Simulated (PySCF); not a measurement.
Compound: C₆H₄INO₂.
Atom-mapped SMILES: `[O:1]=[N+:2]([O-:3])[c:4]1[cH:5][cH:6][cH:7][c:8]([I:9])[cH:10]1` (hydrogens: H11 on C5; H12 on C6; H13 on C7; H14 on C10)
Bond orders are those of one Lewis drawing.

Computed by this run: PBE0-D3(BJ)/def2-SVP geometry optimisation, gas phase, def2 core potentials past Kr (PySCF 2.14.0); density fitting, grid level 1; the optimiser is geomeTRIC in internal coordinates, started from a GFN2-xTB structure with every atom displaced at random (about 0.01 Å).

Step 0: E = -19947.7438 eV
```
atom  x, y, z in Å  |  force x, y, z in eV/Å
O1      3.0165    0.8003   -0.2374    0.141   0.706  -0.141
N2      2.3341   -0.1698   -0.0156    1.247   0.122  -0.072
O3      2.7728   -1.2659    0.2070    0.337  -1.067   0.231
C4      0.9321   -0.0207   -0.0189   -2.969  -0.115   0.082
C5      0.3332    1.2137   -0.2821    0.605  -0.211   0.190
C6     -1.0453    1.3483   -0.2718    0.456  -0.707   0.111
C7     -1.8332    0.2396   -0.0150   -1.615   0.570  -0.172
C8     -1.2450   -0.9862    0.2325   -1.075  -0.717   0.291
I9     -2.4886   -2.6617    0.6416    0.199   0.250  -0.080
C10     0.1106   -1.1416    0.2506    1.401   0.861  -0.338
H11     0.9714    2.0606   -0.4576    0.384   0.459  -0.169
H12    -1.4917    2.3018   -0.4600   -0.357   0.727  -0.156
H13    -2.9454    0.3529   -0.0229    0.847  -0.181   0.053
H14     0.5713   -2.0865    0.4418    0.398  -0.696   0.169
```

**Question.** Estimate the geometry and energy of step 1. (The exact step hangs on the optimiser's Hessian estimate; all steps are aligned on step 0, rigid shifts and turns removed.)

**Answer.** E = -19947.8932 eV, largest force 0.720 eV/Å
```
atom  x, y, z in Å  |  force x, y, z in eV/Å
O1      3.0063    0.8059   -0.3089    0.082  -0.090   0.033
N2      2.3618   -0.1744   -0.0189   -0.474  -0.058   0.069
O3      2.8065   -1.2680    0.2465    0.056   0.155  -0.038
C4      0.8797   -0.0206    0.0119    0.695  -0.050  -0.183
C5      0.3442    1.2277   -0.2626   -0.157   0.091  -0.006
C6     -1.0417    1.3475   -0.2598   -0.113   0.253  -0.029
C7     -1.8560    0.2476    0.0032    0.027  -0.091  -0.015
C8     -1.2757   -0.9972    0.2619    0.118   0.021  -0.145
I9     -2.5020   -2.6690    0.5712    0.000  -0.017   0.049
C10     0.1122   -1.1470    0.2596   -0.265  -0.164   0.219
H11     1.0046    2.0674   -0.4825   -0.006  -0.049   0.041
H12    -1.5055    2.3169   -0.4745    0.062  -0.105   0.029
H13    -2.9416    0.3516   -0.0135   -0.017   0.019   0.024
H14     0.5999   -2.1035    0.4587   -0.006   0.085  -0.050
```

The energy changes by -0.1494 eV. The first-order estimate −F·Δx gives -0.3899 eV and the mean of the old and new forces, exact on a quadratic surface, -0.1561 eV. The step makes an angle of 60° with the force vector and moves no atom by more than 0.072 Å.

What follows is the cost of the whole optimisation. Time: 2.6 min; peak memory 0.74 GiB. Hardware: Intel Xeon Platinum 8488C, one thread, on a shared host.
